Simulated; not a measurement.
Total energies of InMe2I (C2H6IIn) from the program at PBE0-D4/def2-TZVP, gas phase (1 Eh = 27.2114 eV = 2625.5 kJ/mol). The reference geometry is relaxed at PBE0-D4/def2-SVP.

| state | geometry | energy (Eh) |
| --- | --- | --- |
| charge 0 singlet | reference | -567.67024 |
| charge 1 doublet | reference | -567.34569 |
| free In atom (doublet) | – | -190.11398 |
| free C atom (triplet) | – | -37.80537 |
| free H atom (doublet) | – | -0.50104 |
| free I atom (doublet) | – | -297.69312 |

In the def2 sets I, In take a core potential; there is no spin–orbit coupling.

(1) Work out the vertical ionisation energy to the doublet.

(2) What is the binding energy per atom against free atoms?

(1) E(charge 1 doublet) − E(charge 0 singlet) = -567.34569 − (-567.67024) = 0.32455 Eh = 8.83 eV. For comparison, −ε of the highest occupied level is 6.94 eV at this level, 1.89 eV less.

(2) Atoms: 1 × (-190.11398) + 2 × (-37.80537) + 6 × (-0.50104) + 1 × (-297.69312) = -566.42408 Eh. Binding: -566.42408 − (-567.67024) = 1.24616 Eh = 33.91 eV, or 3.39 eV for each of 10 atoms (no zero-point energy, no counterpoise term).

Timing: of two timed runs behind this (PBE0-D4/def2-TZVP single point; inputs of 10 atoms), the shorter needed 2.8 s of wall time and the longer 8 s, on 4 threads of Arm Neoverse V1. The hosts were shared, so the times are rough. The program was a development build.
